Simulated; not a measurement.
The numbers below are computed, except where a source is named.
Species: Fr44+. Configuration: [Kr] 4d7 (the NIST ground configuration). Code: a radial shooting solver on a logarithmic mesh with Libxc functionals. Model: Dirac Kohn-Sham, PBE, spin-unpolarised, spherical densities, point nucleus; open shells are shared between the two j in proportion to 2j + 1.

Normalised radial functions P(r) = r R(r) (large component), r in bohr:

```
   r/bohr * 3d3/2, o 4d5/2 (the largest magnitude, 2.67, reaches the edge; | marks zero, & curves that meet)
 0.002346                             &
 0.003444                             &
 0.005056                             &
 0.007364                             &
  0.01081                             o*
  0.01587                             |&
   0.0233                             | o*
  0.03394                             |   o  *
  0.04983                             |      o     *
  0.07316                             |          o         *
   0.1074                             |           o              *
   0.1577                             |   o                    *
   0.2297                 o           |             *
   0.3372         o                   |   *
    0.495                 o           *
   0.7268                           o *
    1.059                             &
    1.554                             &
```

3d3/2: eigenvalue -5086.1 eV, 0 radial nodes, <r> = 0.144 bohr, 90 % of the charge inside 0.222 bohr. 4d5/2: eigenvalue -2285.9 eV, 1 radial node at r = 0.174 bohr, <r> = 0.343 bohr, 90 % of the charge inside 0.499 bohr.

Timing: the run behind this took 0.11 s of wall time on one thread (processor not recorded).
